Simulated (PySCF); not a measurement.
C5H5O2 (doublet state).
Geometry (GFN2-xTB, Å), atoms numbered from 1 in this order:
```
atom  x, y, z in Å
C1     2.8361    0.8394    0.3339
C2     2.0327   -0.0451    0.1116
C3     1.1196   -1.0298   -0.1321
C4    -0.3017   -0.8495    0.0807
O5    -1.1364   -1.7092   -0.1099
O6    -0.6022    0.3932    0.5176
C7    -1.9738    0.6458    0.7625
H8     3.5332    1.5999    0.5256
H9     1.4443   -1.9940   -0.4909
H10   -2.3113    0.0919    1.6421
H11   -2.5788    0.3409   -0.0947
H12   -2.0605    1.7159    0.9340
```

The hyperfine couplings belong to this conformer and change with its torsions.

The species is `[CH]=C=CC(=O)OC` [radical].

Computed with UKS B3LYP, pcH-1 on C H O, non-relativistic, mean-field spin-orbit, GIAO in PySCF 2.14.0. Isolated species at its GFN2-xTB geometry (one conformer only). Couplings are sensitive to structure, and on GFN2-xTB geometries they can be far from those on DFT ones. Stability of the SCF solution: not tested.

(1) The isotropic 13C couplings are -59.5, +56.2, +41.6, -34.3, -1.3 MHz. Assign them to C1; C2; C3; C4; C7.

(2) The isotropic 17O couplings are -8.8, +1.8 MHz. Assign them to O5; O6.

(3) The isotropic 1H couplings, averaged over equivalent nuclei, are -47.8, -39.6, +3.5 MHz. Assign them to H8; H9; H10/H11/H12.

## Answers

(1) 
| site | a_iso (MHz) | ρ(0) (bohr⁻³) | position | distance from C3 (Å) | spin population | largest \|T\| (MHz) |
| --- | --- | --- | --- | --- | --- | --- |
| C1 | +41.6 | +0.0370 | a main spin site | 2.58 | +0.52 | 74.4 |
| C2 | -59.5 | -0.0529 | 1 bond from C1 | 1.36 | -0.23 | 20.4 |
| C3 | +56.2 | +0.0500 | largest spin population | 0.00 | +0.68 | 108.9 |
| C4 | -34.3 | -0.0305 | 1 bond from C3 | 1.45 | -0.06 | 6.0 |
| C7 | -1.3 | -0.0012 | 3 bonds from C3 | 3.63 | 0.00 | 0.3 |

(2) 
```
site  a_iso (MHz)  ρ(0) (bohr⁻³)         position  distance from C3 (Å)  spin population  largest |T| (MHz)
  O5         -8.8        +0.0145  2 bonds from C3                  2.36            +0.13               41.3
  O6         +1.8        -0.0030  2 bonds from C3                  2.33            +0.02                6.6
```

(3) 
```csv
site,a_iso (MHz),ρ(0) (bohr⁻³),position,distance from C3 (Å),bound to,spin population there,largest |T| (MHz)
H8,-39.6,-0.0089,1 bond from C1,3.63,C1,+0.52,20.7
H9,-47.8,-0.0107,1 bond from C3,1.08,C3,+0.68,26.1
H10/H11/H12,+3.5,+0.0008,4 bonds from C3,4.10,C7,0.00,1.7
```

ρ(0) is the spin density at the nucleus and T the dipolar tensor; entries for several nuclei are means. The Mulliken spin populations are largest on C3 (+0.68), C1 (+0.52), C2 (-0.23) and O5 (+0.13). The angles at C3 add up to 360.0°, so it is planar; its axial dipolar tensor and the negative coupling of its proton fit spin in a p orbital normal to that plane. Main spin sites, with 60 % or more of the largest population: C1, C3; positions count bonds from the nearest.

Class means assume fast exchange of nuclei equivalent by connectivity; if that motion is slow, each nucleus keeps its own coupling. The three 1H nuclei of mean +3.5 MHz run from 0.2 to 6.3 MHz in the frozen geometry.

The SMILES `[CH]=C=CC(=O)OC` draws the unpaired electron on C1, whose computed spin population is only +0.52.

Timing: the PySCF run behind this (12 atoms in its input) needed 42 s on one thread (processor not recorded).
